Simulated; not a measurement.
Reactions of CH$_{6}$FGaGe (`[F][GeH2][CH2][GaH2]`).

Gas-phase electronic energies from the program, PBE0-D4/def2-TZVP geometries. CCSD(T)/CBS adds triple-zeta CCSD(T) − MP2 to the extrapolated MP2 energy (def2 sets, frozen cores). This one scheme is used for every species. Triplets are unrestricted, without spin–orbit coupling. For Ga, Ge outer-core shells are correlated without core-valence functions, which leaves a few kJ/mol of doubt a bond. Scalar relativity is left out up to krypton. Each species was taken in one conformer, which may not be the lowest. Close contacts that the SMILES don't draw, and that count in the energies: Ga···F 2.25 Å in `[F][GeH2][CH2][GaH2]`.

(1) Order these by ΔE at CCSD(T)/CBS, lowest first. (An estimate is asked.)
A. `[F][GeH2][CH2][GaH2]` → `[CH2]` (triplet) + `[F][GeH2][GaH2]`
B. `[F][GeH2][CH2][GaH2]` → `[CH3][GaH2]` + `[F][GeH]`
C. `[F][GeH2][CH2][GaH2]` + H₂O → `O[CH2][GaH2]` + `[F][GeH3]`
D. `[F][GeH2][CH2][GaH2]` + `[SiH3]CS` → `[SiH3]C[S][GaH2]` + `[CH3][GeH2][F]`
E. `[F][GeH2][CH2][GaH2]` + H₂O → `[OH][GeH2][F]` + `[CH3][GaH2]`
F. `[F][GeH2][CH2][GaH2]` + PH₃ → `[PH2][GaH2]` + `[CH3][GeH2][F]`
G. `[F][GeH2][CH2][GaH2]` + `CCN` → `CC[NH][GaH2]` + `[CH3][GeH2][F]`

Largest T1 diagnostic: 0.014, for `[F][GeH]`.

## Answers

(1) D (-18.8 kcal/mol), G (-8.6 kcal/mol), F (-5.7 kcal/mol), E (-1.2 kcal/mol), B (+35.4 kcal/mol), C (+38.4 kcal/mol), A (+113.0 kcal/mol).

Wall times of runs on species here (3 to 12 atoms): PBE0-D4/def2-TZVP relaxation (16 runs), 0.8 to 72 s each on 2 to 4 threads, plus one NVIDIA H100 GPU for one of the runs; PBE0-D4/def2-TZVP vibrational analysis (15 runs), 0.8 s to 5.7 min each on 2 to 4 threads. They ran on various AMD EPYC, Arm Neoverse and Intel Xeon processors (where recorded). Some hosts and some GPUs were shared, and the program was a development build.
